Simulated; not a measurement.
The same path of GaH$_{5}$O (7 atoms, charge 0, multiplicity 1) was run twice with different band settings. Lost on the way: Ga1–H2, O5–H7. Made: H2–H7.

These are results of an electronic-structure code, RKS PBE-D4/def2-SVP, not measurements.

Relaxed end points:

```xyz
7
Properties=species:S:1:pos:R:3
Ga 0.028 0.109 0.072
H -0.113 0.642 1.567
H 1.410 0.268 -0.678
H -1.308 -0.079 -0.773
O 0.160 -2.019 0.644
H -0.704 -2.416 0.417
H 0.199 -2.052 1.619
```

```xyz
7
Properties=species:S:1:pos:R:3
Ga 0.040 -0.533 -0.411
H -0.024 0.268 2.241
H 1.440 0.157 -0.566
H -1.403 0.085 -0.579
O 0.179 -2.302 -0.050
H -0.690 -2.737 0.021
H 0.130 -0.486 2.211
```

Common settings: climbing image yes; spring 5.0 eV/Å²; optimiser quadratic models (default); start path through a guess of the saddle point; force threshold 0.05 eV/Å; iteration limit 60; end points relaxed.

| run | movable images |
| --- | --- |
| 1 | 7 |
| 2 | 3 |

Task: What does each run give, and how far can it be trusted?

Result: Run 1: converged after 8 iterations, highest image 0.833 eV above the first end. A vibrational analysis at the climbing image gives one clearly imaginary mode, 991i cm⁻¹: a first-order saddle point.
Run 2: converged after 8 iterations, highest image 0.834 eV above the first end. Another band between the same ends (7 images) ends at a top of the same energy, where a vibrational analysis finds 1 clearly imaginary mode. So few images can step over the top or miss a turn of the path.
The orbitals stay closed-shell, which can raise the energy where a bond breaks towards radicals; this wasn't checked here.

Wall time of the runs: PBE-D4/def2-SVP relaxation (2 runs, 7 atoms), 14 to 29 s each; PBE-D4/def2-SVP vibrational analysis, 42 s; PBE-D4/def2-SVP path search (2 runs, 7 atoms), 43 to 96 s each. They ran on one thread of Arm Neoverse V2. Launch command: `dft run input.yaml --threads 1 --pin off --max-ram 2048MiB --backend cpu --events-out ev --progress --plain --runs-dir out`. The times give a sense of scale, and aren't a controlled comparison. The hosts were shared, so the times are rough. The program was a development build.
